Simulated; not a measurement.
Es, 99 electrons, occupied as [Rn] 5f11 7s2. Calculated with a radial shooting solver on a logarithmic mesh with Libxc functionals: Dirac Kohn-Sham, PBE, spin-unpolarised, spherical densities, finite nucleus; open shells fill j = l - 1/2 first; Fermi nuclear charge, rms radius 5.85 fm (estimated from 0.836 A^(1/3) + 0.57 fm).

Normalised radial functions P(r) = r R(r) (large component), r in bohr:

```
   r/bohr * 5d5/2, o 6p1/2, + 7s1/2 (the largest magnitude, 1.24, reaches the edge; | marks zero, & curves that meet)
0.0005084                             &
0.0007001                             &
0.0009642                             &+
 0.001338                             &+
 0.001843                             *&
 0.002538                             *&
 0.003496                             *&
 0.004853                             *+o
 0.006683                             *+o
 0.009203                             *+ o
  0.01267                             +* o
  0.01745                             +*  o
  0.02423                            +| * o
  0.03337                            +|  o *
  0.04595                            +o       *
  0.06328                         o   |+         *
  0.08784                       o     | +         *
    0.121                          o  |+    *
   0.1666                       *    +|    o
   0.2294             *             + |       o
   0.3159                  *          &
   0.4386                  o          |  +     *
    0.604                      o      |+                         *
   0.8318                         +   |        o                 *
    1.145                        +    |              *     o
     1.59                             |+   *             o
     2.19                             |*      + o
    3.016                             *  o        +
    4.153                             *o         +
    5.719                             &      +
    7.939                             &  +
    10.93                             &+
```

5d5/2: eigenvalue -125.28 eV, 2 radial nodes at r = 0.144, 0.385 bohr, <r> = 0.771 bohr, 90 % of the charge inside 1.12 bohr. 6p1/2: eigenvalue -35.141 eV, 4 radial nodes at r = 0.0460, 0.137, 0.316, 0.703 bohr, <r> = 1.43 bohr, 90 % of the charge inside 2.07 bohr. 7s1/2: eigenvalue -4.013 eV, 6 radial nodes at r = 0.0134, 0.0562, 0.145, 0.315, 0.660, 1.54 bohr, <r> = 3.90 bohr, 90 % of the charge inside 5.81 bohr.

Cost: the calculation behind this took 0.21 s of wall time on one thread (processor not recorded).
